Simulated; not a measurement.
Ge2+, 30 electrons, occupied as [Ar] 3d10 4s1.5 4d0.5 (fractional occupations, a model configuration). Method: Dirac Kohn-Sham, PBE, spin-unpolarised, spherical densities, point nucleus; open shells fill j = l - 1/2 first; computed with a radial shooting solver on a logarithmic mesh with Libxc functionals.

X-ray form factor f0, the Fourier transform of the density (f0(0) = 30):

| sin(theta)/lambda (1/angstrom) | f0 (electrons) |
|---|---|
| 0.05 | 29.564 |
| 0.1 | 28.466 |
| 0.15 | 27.044 |
| 0.2 | 25.477 |
| 0.25 | 23.846 |
| 0.3 | 22.206 |
| 0.4 | 19.051 |
| 0.5 | 16.201 |
| 0.6 | 13.753 |
| 0.8 | 10.169 |
| 1 | 8.053 |
| 1.25 | 6.627 |
| 1.5 | 5.774 |
| 2 | 4.439 |

Run time: the run behind this took 0.08 s of wall time on one thread (processor not recorded).
